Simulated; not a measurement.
Polarisabilities and homonuclear dispersion coefficients (atomic units). Level of theory: scalar-relativistic Kohn-Sham, LDA (Slater exchange, Perdew-Wang correlation), spin-polarised, spherical densities, finite nucleus; open shells are filled with parallel spins first (spin-orbit coupling, left out, can overturn this in heavy ions); Fermi nuclear charge, rms radius of each element as measured or else 0.836 A^(1/3) + 0.57 fm (a radial shooting solver on a logarithmic mesh with Libxc functionals). Response by self-consistent Sternheimer equations with the Hartree and adiabatic LDA kernel, the relativistic mass of each level held fixed and spin-orbit coupling left out. For heavy and open-shell atoms this level of theory can miss by tens of per cent. "Uncoupled" leaves out the induced potential. Quadrupole and octupole values are given only where no p, d or f shell is open.

| species | configuration | alpha1 (bohr^3) | alpha1, uncoupled | alpha2 (bohr^5) | alpha3 (bohr^7) | C6 | C8 | recommended alpha1 |
|---|---|---|---|---|---|---|---|---|
| Sb | [Kr] 4d10 5s2 5p3 | 47.31 | 72.06 | - | - | 519.0 | - | 43 +/- 2 |
| Dy+ | [Xe] 4f10 6s1 | 63.16 | 101.0 | - | - | 513.1 | - | - |
| Th | [Rn] 6d2 7s2 | 142.9 | 197.5 | - | - | 2565 | - | 217 +/- 54 |
| U2+ | [Rn] 5f4 | 26.58 | 108.0 | - | - | - | - | - |
| Gd | [Xe] 4f7 5d1 6s2 | 140.0 | 275.8 | - | - | 2109 | - | 158 +/- 20 |
| Cd | [Kr] 4d10 5s2 | 44.67 | 84.80 | 404.7 | 6853 | 395.8 | 19540 | 46 +/- 2 |

Recommended values: Schwerdtfeger and Nagle, table of static dipole polarisabilities (2023 update), measured or computed.

Run times: 6 timed runs behind this needed 2.3 to 4 s of wall time each (median 3.1 s), on one thread (processor not recorded).
